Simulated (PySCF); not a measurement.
C2H6BNO2, SMILES C=COB(N)O.

Geometry optimised at PBE-D3(BJ)/def2-SVP. The structure was generated by enumeration, and PubChem lists no compound with its InChIKey, so it may never have been made. The values are those of a single conformer.

Two levels are set side by side: TDDFT-PBE/def2-SVPD (PySCF) and TDDFT-M06-2X/def2-SVPD (PySCF). Vertical, same geometry. The lowest singlet is HOMO→LUMO+1 51 %, HOMO→LUMO 49 % with PBE and HOMO→LUMO 84 % with the other functional; states are paired by order. Differences are taken from unrounded values.

| quantity | TDDFT-M06-2X |
|---|---|
| lowest singlet excitation (eV) | 6.29 |
| lowest triplet excitation (TDA) (eV) | 4.47 |
| first bright state (f over 0.05) (eV) | 6.60 |
| its oscillator strength | 0.17 |

**Question.** What does TDDFT-PBE give, and how far is it from TDDFT-M06-2X? (The exact figures need the calculation; the answer reports its results.)

**Answer.** 
| quantity | TDDFT-PBE | TDDFT-PBE minus TDDFT-M06-2X |
|---|---|---|
| lowest singlet excitation (eV) | 5.01 | -1.28 |
| lowest triplet excitation (TDA) (eV) | 4.18 | -0.30 |
| first bright state (f over 0.05) (eV) | 6.23 | -0.37 |
| its oscillator strength | 0.06 | -0.11 |

Functionals without exact exchange tend to place singlet excitations lower, as here. Differences between two approximate levels are no errors against the true value.

Rough cost on one machine, each run with all the roots and properties that it gave: TDDFT-M06-2X against TDDFT-PBE about 20 times.
